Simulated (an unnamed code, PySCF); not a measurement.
Reaction R1 + R2 → P1 + P2, each structure at its B3LYP-D3(BJ)/def2-SVP stationary point, reached from a drawn start (curvature not checked).
P1: C8H8 (SMILES C=Cc1ccccc1), charge 0, multiplicity 1.
R1: C2H4 (SMILES C=C), charge 0, multiplicity 1.
R2, C6H6 (SMILES c1ccccc1) (charge 0, multiplicity 1):
```csv
atom,x (Å),y (Å),z (Å)
C,0.0000,1.3983,0.0000
C,1.2109,0.6991,0.0000
C,1.2109,-0.6991,0.0000
C,0.0000,-1.3983,0.0000
C,-1.2109,-0.6991,0.0000
C,-1.2109,0.6991,0.0000
H,0.0000,2.4911,0.0000
H,2.1574,1.2456,0.0000
H,2.1574,-1.2456,0.0000
H,0.0000,-2.4911,0.0000
H,-2.1574,-1.2456,0.0000
H,-2.1574,1.2456,0.0000
```
P2, H2 (SMILES [H][H]) (charge 0, multiplicity 1, Z-matrix in Å and degrees):
```
H
H 1 0.7609
```

P less R. No zero-point or thermal terms. One arrangement of each flexible species, with no search for the lowest.

Cores are frozen in the correlated methods.

The values were computed with the unnamed code (Gaussian orbitals); PySCF for the D3/D4 terms. All values are computed, each at the level named.

One of these levels gives 5.17 kcal/mol for the reaction energy. Name it.
A) HF/cc-pVTZ
B) wB97X-V/def2-TZVPP
C) MP2/cc-pVDZ
D) BLYP-D3(BJ)/def2-TZVPP

C, MP2/cc-pVDZ. The others give 14.65 (HF/cc-pVTZ), 6.07 (BLYP-D3(BJ)/def2-TZVPP), 8.39 (wB97X-V/def2-TZVPP)

The unnamed code is a program for electronic structure.
